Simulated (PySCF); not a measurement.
Sc2(mu-Cl)2(Cl)4 (Cl6Sc2), SMILES [Cl][Sc]([Cl])[Cl].[Cl][Sc]([Cl])[Cl] (of the two monomers; the molecule is their bridged dimer), neutral, multiplicity 1.

Geometry optimised at B3LYP-D3(BJ)/def2-SVP.

Level of theory: PBE/def2-SVP (PySCF).

Isolated molecule, no solvent.

Estimate the frontier levels, gap, dipole moment and polarisability. (Estimate from the structure and the level; the computed values follow.)


- highest occupied level = -7.86 eV
- lowest empty level = -4.29 eV
- orbital gap = 3.57 eV
- dipole moment = 0.00 D
- quadrupole, principal values (traceless, Buckingham form, about the centre of nuclear charge) = -8.40, -4.84, 13.24 D·Å
- mean static polarisability = 120.4 bohr³ (17.84 Å³)
- polarisability, principal values = 81.5, 131.7, 147.9 bohr³
